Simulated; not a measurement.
The numbers below are computed, except where a source is named.
Pu II, 93 electrons, occupied as [Rn] 5f4 6d1 7s2 (not the ground configuration).

Code: a radial shooting solver on a logarithmic mesh with Libxc functionals. Model: scalar-relativistic Kohn-Sham, LDA (Slater exchange, Perdew-Wang correlation), spin-polarised, spherical densities, finite nucleus; open shells are filled with parallel spins first (spin-orbit coupling, left out, can overturn this in heavy ions); Fermi nuclear charge, rms radius 5.7436 fm.

Energy parts (hartree):
part                       energy
total                 -29535.0784
kinetic                34993.9757
electron-nucleus      -74969.3267
Hartree                10915.8343
exchange-correlation    -475.5618

Orbitals (lengths in bohr, moments of r in powers of bohr; <r^-3> diverges for s and p1/2; r(max) is where P^2 peaks):
| orbital | occ. | eigenvalue (hartree) | r(max) | <r^-3> | <1/r> |
|---|---|---|---|---|---|
| 1s down | 1 | -4487.465 | 0.007824 | - | 127.3 |
| 1s up | 1 | -4487.465 | 0.007824 | - | 127.3 |
| 2s up | 1 | -846.6045 | 0.04676 | - | 30.04 |
| 2s down | 1 | -846.6030 | 0.04676 | - | 30.04 |
| 2p up | 3 | -698.9014 | 0.04017 | 52030 | 24.82 |
| 2p down | 3 | -698.9001 | 0.04017 | 52030 | 24.82 |
| 3s up | 1 | -215.6941 | 0.1325 | - | 11.06 |
| 3s down | 1 | -215.6779 | 0.1325 | - | 11.06 |
| 3p up | 3 | -174.8900 | 0.1358 | 12720 | 9.594 |
| 3p down | 3 | -174.8732 | 0.1358 | 12720 | 9.594 |
| 3d up | 5 | -140.4725 | 0.1110 | 1387 | 8.881 |
| 3d down | 5 | -140.4588 | 0.1110 | 1388 | 8.881 |
| 4s up | 1 | -56.04917 | 0.2946 | - | 4.836 |
| 4s down | 1 | -56.03671 | 0.2946 | - | 4.835 |
| 4p up | 3 | -42.72043 | 0.3159 | 3386 | 4.232 |
| 4p down | 3 | -42.70884 | 0.3159 | 3386 | 4.232 |
| 4d up | 5 | -29.66506 | 0.3187 | 338.0 | 3.823 |
| 4d down | 5 | -29.65231 | 0.3187 | 338.0 | 3.823 |
| 4f up | 7 | -15.96921 | 0.2752 | 76.27 | 3.484 |
| 4f down | 7 | -15.95160 | 0.2752 | 76.28 | 3.484 |
| 5s up | 1 | -13.03796 | 0.6083 | - | 2.201 |
| 5s down | 1 | -12.98210 | 0.6077 | - | 2.206 |
| 5p up | 3 | -8.85417 | 0.6769 | 827.2 | 1.894 |
| 5p down | 3 | -8.78418 | 0.6760 | 832.0 | 1.899 |
| 5d up | 5 | -4.54551 | 0.7622 | 68.08 | 1.580 |
| 5d down | 5 | -4.46222 | 0.7605 | 68.58 | 1.584 |
| 6s up | 1 | -2.35353 | 1.277 | - | 0.9564 |
| 6s down | 1 | -2.26748 | 1.279 | - | 0.9516 |
| 6p up | 3 | -1.31170 | 1.519 | 142.7 | 0.7652 |
| 6p down | 3 | -1.24008 | 1.526 | 138.7 | 0.7569 |
| 5f up | 4 | -0.64681 | 0.9710 | 7.592 | 1.052 |
| 5f down | 0 | -0.55959 | 0.9693 | 7.509 | 1.044 |
| 7s up | 1 | -0.41661 | 3.048 | - | 0.3688 |
| 7s down | 1 | -0.39226 | 3.116 | - | 0.3579 |
| 6d up | 1 | -0.38900 | 2.126 | 6.093 | 0.4908 |
| 6d down | 0 | -0.34768 | 2.174 | 5.474 | 0.4714 |

The highest occupied level is 6d up at -10.585 eV. The configuration is held as typed, so some empty levels lie below it. The density falls to 0.001 e/bohr^3 at r = 4.88 bohr. Spin moment in Bohr magnetons: 5.

Timing: the calculation behind this took 0.44 s of wall time on one thread (processor not recorded).
